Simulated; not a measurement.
CH5AlBrF, closed shell: harmonic vibrations at a saddle point.

in.yaml

```yaml
crystal:
  periodic: [false, false, false]
  atoms:
    - {symbol: Al, position_ang: [-0.647378, -0.029756, -0.352100]}
    - {symbol: Br, position_ang: [0.380909, 2.511629, -0.586011]}
    - {symbol: C, position_ang: [0.478779, -0.920189, 0.944107]}
    - {symbol: F, position_ang: [-2.250898, 0.257441, -0.072489]}
    - {symbol: H, position_ang: [0.187467, 1.453261, -1.630222]}
    - {symbol: H, position_ang: [-0.257908, 0.041505, -1.929963]}
    - {symbol: H, position_ang: [1.535133, -0.844834, 0.674730]}
    - {symbol: H, position_ang: [0.347703, -0.486436, 1.938884]}
    - {symbol: H, position_ang: [0.226293, -1.982722, 1.012964]}
basis:
  gaussian: {orbitals: def2-TZVP}
hamiltonian: {xc: pbe0, dispersion: d4}
phonons: {temperatures: {t_min: 298.15, t_max: 900, t_step: 200}}
```

Run by:

```bash
dft run in.yaml --threads 4 --pin off --events-out ev --progress --plain --max-ram 9574MiB
```

The run's output:

```
Functional definition: PBE0
  name "PBE0"
  cite "Adamo & Barone, J. Chem. Phys. 110, 6158 (1999) doi:10.1063/1.478522"
  cite "Perdew, Burke & Ernzerhof, Phys. Rev. Lett. 77, 3865 (1996) doi:10.1103/PhysRevLett.77.3865"
  parent pbe
  parameter a = 0.25
  parameter kappa = 0.804
  parameter beta = 0.06672455060314922
  exchange = (1 - a)*pbe_x(kappa = kappa, mu = beta*pi^2/3) + a*exact_x
  correlation = pbe_c(beta = beta)
1248 factors; their error is unknown
mean field evaluation 1: about -80459.4278 eV, gradient 6.2e1 eV
mean field evaluation 2: about -80453.0040 eV, gradient 8.3e1 eV
mean field evaluation 4: about -80467.0417 eV, gradient 4.6e0 eV
mean field evaluation 8: about -80467.0832 eV, gradient 1.9e-2 eV
mean field evaluation 16: about -80467.5363 eV, gradient 1.2e-4 eV
mean field -80467.53627996 eV, -2957.1274154336 hartree, gradient 1.3e-5 eV, S^2 0.000000; 0 other end points of the search recorded, 0 dependent functions left out
the calculation of the forces begins
reference -80467.53631170 eV, -2957.1274165999 hartree; 34, 34 occupied and 143, 143 virtual orbitals, 1248 factors
these checks for a lower state are left out or cut short: stability, starts, cluster_reference, orbital_swaps, neighbouring_geometries, increment
1248 factors; their error is unknown
WARN: phonons: modes at or below zero, which the zero-point energy, F, S and C_V leave out: 1, the lowest at -283.14 cm⁻¹. A minimum has none, and a first-order saddle one
Total energy: -80467.67789596 eV, -2957.1326197256 hartree
Atom 0 at    -0.647378    -0.029756    -0.352100 Å, force    -0.001319     0.002575     0.000998 eV/Å
Atom 1 at     0.380909     2.511629    -0.586011 Å, force    -0.000912    -0.004223    -0.002366 eV/Å
Atom 2 at     0.478779    -0.920189     0.944107 Å, force     0.001421    -0.001152     0.000494 eV/Å
Atom 3 at    -2.250898     0.257441    -0.072489 Å, force     0.001925    -0.000538    -0.000376 eV/Å
Atom 4 at     0.187467     1.453261    -1.630222 Å, force     0.001469     0.002721     0.001982 eV/Å
Atom 5 at    -0.257908     0.041505    -1.929963 Å, force    -0.001032    -0.000076    -0.000365 eV/Å
Atom 6 at     1.535133    -0.844834     0.674730 Å, force    -0.003070     0.000556     0.001222 eV/Å
Atom 7 at     0.347703    -0.486436     1.938884 Å, force     0.000004    -0.001476    -0.002058 eV/Å
Atom 8 at     0.226293    -1.982722     1.012964 Å, force     0.001514     0.001615     0.000470 eV/Å
Dipole moment:     0.398470    -0.037077    -0.042094 e Å
Vibrations: -283.14 84.19 88.49 108.83 199.65 327.78 415.98 618.55 666.35 698.73 779.43 852.71 864.06 1221.59 1439.90 1440.79 1685.49 1977.16 3044.47 3125.53 3137.08 cm⁻¹, zero-point energy 1.411980 eV

[the SCF lines of later steps are left out]
```

The lines “mean field evaluation” count trial sets of orbitals through the whole run, from several starts and some on an approximate energy, so they need not fall steadily or lie above the final value.

Hardware: 4 CPU threads of an Arm Neoverse V1, shared host. Wall time about 120 s.
